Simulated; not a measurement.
A set of 12 reactions (substitution), with CCSD(T)/CBS values in kJ/mol:

```csv
reaction,ΔE
`FC[S][SnH2][Cl]` + `CB(O)O` → `CB(O)OCF` + `[SH][SnH2][Cl]`,-2.3
`C=CCCS` + `N[SiH3]` → `C=CCN[SiH3]` + CH₃SH,36.8
`C=C(C)[SeH]` + `C=N` → `C=NC(=C)C` + H₂Se,-7.7
`C=C(Cl)BOC` + CH₃OH → `C=C(Cl)OC` + `BOC`,79.3
`N=CBr` + `CC[SeH]` → `CC[Se]C=N` + HBr,-27.2
`CC[SiH2][TeH]` + `[OH][Ga]([Br])[O][SiH3]` → `C[O][Ga]([Br])[O][SiH3]` + `C[SiH2][TeH]`,53.1
`CC(F)[TeH]` + `O[SiH]([SiH3])S` → `CO[SiH]([SiH3])S` + `FC[TeH]`,60.0
`BC(O)O` + CH₃OH → `BC(O)OC` + H₂O,-21.7
`N=C(F)C=O` + HBr → `N=C(Br)C=O` + H–F,-13.9
`CC[N](C)[InH2]` + `O[Si]1(Cl)CO1` → `CO[Si]1(Cl)CO1` + `C[N](C)[InH2]`,64.4
`[CH3][InH][CH2][SiH3]` + H₂Se → `[SiH3]C[SeH]` + `[CH3][InH2]`,48.7
`[CH3][In]([Br])[Br]` + `N=CCN` → `C/N=C\CN` + `[Br][InH][Br]`,77.4
```

Gas-phase electronic energies from the program, PBE0-D4/def2-TZVP geometries. CCSD(T)/CBS adds triple-zeta CCSD(T) − MP2 to the extrapolated MP2 energy (def2 sets, frozen cores). This one scheme is used for every species. DFT in def2-TZVPP. B3LYP here is the variant with VWN-RPA as its local correlation; programs differ in this. Elements past krypton have def2 core potentials. For Br, Ga, In, Se, Sn, Te outer-core shells are correlated without core-valence functions, which leaves a few kJ/mol of doubt a bond. Scalar relativity is left out up to krypton. One conformer a species, not always the lowest. Close contacts that the SMILES don't draw, and that count in the energies: O···B 1.66 Å in `BC(O)O`; O···B 1.65 Å in `BC(O)OC`.

Task: Give the mean, mean absolute and largest difference (level minus CCSD(T)/CBS, kJ/mol) for: PBE-D4, r2SCAN-D4, PBE0-D4, ωB97X-V, PBE, PBE0, B3LYP, SCS-MP2/def2-TZVPP, CCSD/def2-TZVPP, HF/def2-QZVPP, MP2/def2-QZVPP, HF/CBS(def2), MP2/CBS(def2), CCSD/CBS(def2). (Best estimate.)

Result: Computed: 
```json
{"level": "PBE-D4", "mean": "-3.5", "mean absolute": "5.6", "largest": "-10.5"}
{"level": "r2SCAN-D4", "mean": "-2.9", "mean absolute": "5.4", "largest": "12.2"}
{"level": "PBE0-D4", "mean": "-2.4", "mean absolute": "5.1", "largest": "9.4"}
{"level": "ωB97X-V", "mean": "-3.1", "mean absolute": "8.1", "largest": "19.9"}
{"level": "PBE", "mean": "-3.2", "mean absolute": "6.8", "largest": "-10.6"}
{"level": "PBE0", "mean": "-2.1", "mean absolute": "6.5", "largest": "13.8"}
{"level": "B3LYP", "mean": "-4.3", "mean absolute": "10.0", "largest": "18.6"}
{"level": "SCS-MP2/def2-TZVPP", "mean": "-1.3", "mean absolute": "2.9", "largest": "-4.6"}
{"level": "CCSD/def2-TZVPP", "mean": "-1.2", "mean absolute": "4.1", "largest": "10.9"}
{"level": "HF/def2-QZVPP", "mean": "-5.1", "mean absolute": "15.1", "largest": "36.2"}
{"level": "MP2/def2-QZVPP", "mean": "1.4", "mean absolute": "3.8", "largest": "-10.6"}
{"level": "HF/CBS(def2)", "mean": "-5.1", "mean absolute": "15.1", "largest": "36.2"}
{"level": "MP2/CBS(def2)", "mean": "2.0", "mean absolute": "4.8", "largest": "-13.1"}
{"level": "CCSD/CBS(def2)", "mean": "0.1", "mean absolute": "1.8", "largest": "5.3"}
```

The largest T1 diagnostic in the set is 0.017, for `C[N](C)[InH2]` (customary mark 0.02).

CCSD(T)/CBS is a level of theory with its own doubt, and the functionals carry their triple-zeta basis error, so these figures describe this set and don't rank the functionals.

Wall-clock times of runs on species here (2 to 15 atoms): PBE-D4/def2-TZVPP single point (45 runs), 0.2 to 14 s each on 2 to 8 threads, plus one NVIDIA H100 GPU for one of the runs; r2SCAN-D4/def2-TZVPP single point (45 runs), 0.45 to 18 s each on 2 to 8 threads, plus one NVIDIA H100 GPU for one of the runs; wB97X-V/def2-TZVPP single point (45 runs), 0.4 to 25 s each on 2 to 8 threads, plus one NVIDIA H100 GPU for one of the runs; MP2/def2-QZVPP single point (36 runs), 3.9 to 96 s each on 2 to 8 threads, plus one NVIDIA H100 GPU for 2 of the runs; PBE0-D4/def2-TZVP relaxation (45 runs), 0.76 s to 4.1 min each on 2 to 8 threads, plus one NVIDIA H100 GPU for 2 of the runs; CCSD(T)/def2-TZVPP single point (45 runs), 0.25 s to 8 min each on 2 to 8 threads, plus one NVIDIA H100 GPU for 3 of the runs. They ran on various AMD EPYC, Arm Neoverse and Intel Xeon processors (where recorded). Some hosts and some GPUs were shared, and the program was a development build.
